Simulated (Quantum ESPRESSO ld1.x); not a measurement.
Problem. Successive ionisation energies (eV) of one element, from differences of total energies of ions in their ground configurations, starting at charge 0: 10.698, 18.935, 27.893, 37.424, 47.438, 75.081, 87.756, 132.89. All-electron calculation, Dirac Kohn-Sham, PBE, spin-unpolarised, spherical densities, point nucleus; open shells are shared between the two j in proportion to 2j + 1. Program: ld1.x of Quantum ESPRESSO 7.5. Which element is it?

Solution. Astatine (Z = 85). The first species listed is At in [Hg] 6p5, the last At7+ in [Xe] 4f14 5d10.

Cost: 9 timed runs behind this took 1.4 to 2.2 s of wall time each (median 1.6 s), on one thread (processor not recorded).
